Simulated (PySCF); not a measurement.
CF2I, doublet, geometry from GFN2-xTB (all electrons, no relativity).

Here is a job for PySCF.
```python
from pyscf import gto, scf, dft

mol = gto.M(
    atom='''
F    -1.94047091   -1.04246775   -0.07111409
C    -1.27115926    0.02973402    0.32225778
F    -1.89743270    1.11662875   -0.10056321
I     0.79562430   -0.01595949   -0.00732926
''',
    basis='6-311g**',
    spin=1,
    verbose=3,
)

mf = dft.UKS(mol)
mf.xc = 'b3lyp5'
mf.grids.atom_grid = (99, 590)
mf.grids.prune = None
mf.kernel()
```

Question: What does this run give for the number of basis functions, HOMO energy, dipole moment, Mulliken (on the basis functions themselves) charges in atom order?

Answer: 
```yaml
number_of_basis_functions: 116
HOMO energy: -6.47 eV
dipole_moment: 0.68 D
Mulliken (on the basis functions themselves) charges in atom order: F1 -0.15, C2 0.21, F3 -0.15, I4 0.09
```

These values belong to the state on which the SCF converged, which isn't shown to be the lowest.

Question: Roughly what does it cost on one core?

Answer: about 40 core-seconds (a rough figure).
